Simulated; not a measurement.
## A geometry optimisation of CH2AuBrMgSi with BLYP-D3(BJ)/def2-SVP

The starting geometry of this gas-phase singlet was optimised with GFN2-xTB.

```json
{"atom": "C", "x (Å)": "-2.6107", "y (Å)": "0.0990", "z (Å)": "0.9491"}
{"atom": "Au", "x (Å)": "0.4833", "y (Å)": "-2.5715", "z (Å)": "-0.7951"}
{"atom": "Br", "x (Å)": "0.5243", "y (Å)": "1.7425", "z (Å)": "0.5691"}
{"atom": "Mg", "x (Å)": "-0.4992", "y (Å)": "-0.4674", "z (Å)": "-0.1240"}
{"atom": "Si", "x (Å)": "-2.4167", "y (Å)": "1.3331", "z (Å)": "-0.3157"}
{"atom": "H", "x (Å)": "-2.1039", "y (Å)": "0.1999", "z (Å)": "1.9067"}
{"atom": "H", "x (Å)": "-3.5191", "y (Å)": "-0.4923", "z (Å)": "1.0161"}
```

**Question.** Predict what it relaxes into with BLYP-D3(BJ)/def2-SVP.

**Answer.** A new bond forms, giving a structure with Br3 bridging Si5 and Mg4, given below by its coordinates. Distances that change by over a tenth: Mg4–Si5 (2.64 → 2.97 Å). Contacts that close: Br3–Si5 (3.10 → 2.54 Å).

The energy falls by 0.56 eV over 11 steps:

```tsv
step	E − E(last) (eV)
1	0.556
2	0.227
3	0.093
4	0.030
5	0.016
7	0.002
8	0.000
9	0.000
10	0.000
11	0.000
```

Final geometry (Å):

```xyz
7

C    -2.5035    0.1515    0.8928
Au    0.6378   -2.7075   -0.6815
Br    0.1624    1.8167    0.3230
Mg   -0.6241   -0.6922   -0.0102
Si   -2.3580    1.7137   -0.0089
H    -1.9748   -0.0743    1.8470
H    -3.4818   -0.3647    0.8441
```

Frequencies at the end are all real (lowest 50 cm⁻¹). Atoms past krypton carry core potentials, without spin–orbit terms. Run with an electronic-structure code, 29 s on 2 threads of Arm Neoverse V1, with other jobs on the host.
